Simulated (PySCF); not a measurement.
# Hs⁸⁶⁺ (hassium, charge +86): UHF calculation

Configuration: [Ar] 3d4, high-spin 5D determinant. All numbers are calculated (PySCF 2.14, the non-relativistic Hamiltonian (point nucleus), in an even-tempered Gaussian basis (16 s from 34 bohr⁻², ratio 2.5; 10 p from 44 bohr⁻², ratio 2.5; 7 d from 44 bohr⁻², ratio 2.5; 4 f from 160 bohr⁻², ratio 2.7; 3 g from 240 bohr⁻², ratio 2.7)).

```
Total energy                                                  : -28507.551718 hartree
One-electron energy                                           : -30998.8913 hartree
Hartree (Coulomb) energy                                      : 2770.3895 hartree
Exchange energy                                               : -279.0499 hartree
Kinetic energy                                                : 28511.17936 hartree
⟨S²⟩                                                          : 6.0001
⟨L²⟩                                                          : 6.001
Sum of ⟨r⟩                                                    : 1.920 bohr
Sum of ⟨r²⟩                                                   : 0.2385 bohr²
Traceless quadrupole moment −½Σ⟨3z² − r²⟩ along its main axis : -0.00374 e·bohr²
Density at the nucleus (Gaussians lack the cusp)              : 899000 bohr⁻³
Spin density at the nucleus                                   : -13.2 bohr⁻³
```

| shell | electrons | mean orbital energy (hartree) | spread (hartree) | rms radius, mean of both spins (bohr) |
| --- | --- | --- | --- | --- |
| 1s α | 1 | -5453.06141 | 0 | 0.0162 |
| 1s β | 1 | -5452.99356 | 0 | 0.0162 |
| 2s α | 1 | -1200.69480 | 0 | 0.0625 |
| 2s β | 1 | -1198.12652 | 0 | 0.0625 |
| 2p α | 3 | -1176.41193 | 0.15649 | 0.0534 |
| 2p β | 3 | -1174.00573 | 0.56519 | 0.0534 |
| 3s α | 1 | -486.83500 | 0 | 0.146 |
| 3s β | 1 | -484.86433 | 0 | 0.146 |
| 3p α | 3 | -476.35002 | 0.21451 | 0.138 |
| 3p β | 3 | -473.61732 | 0.62647 | 0.138 |
| 3d α | 4 | -459.62037 | 0.66061 | 0.118 |

A non-relativistic calculation at this Z misses sizeable relativistic shifts. Spin-orbit coupling is strong in this species (close to jj coupling), so the high-spin LS determinant is a model state, not a physical level.

Spin-orbit constants ζ (cm⁻¹) from the X2C one-electron operator on these orbitals (non-relativistic here): bare nucleus, nucleus screened by l(l+1)(2l+1)/3 electrons, and screened by the Breit-Pauli mean field of the electrons.

```csv
shell,bare,screened nucleus,mean field
2p,21050000,20660000,20460000
3p,5157000,5061000,5012000
3d,1291000,1172000,1168000
```

To first order the Landé constant is A = 292100 cm⁻¹, so the lowest level has J = 0 and lies 217 eV below the centre of the term. This holds in LS coupling only, and this species is close to jj coupling.
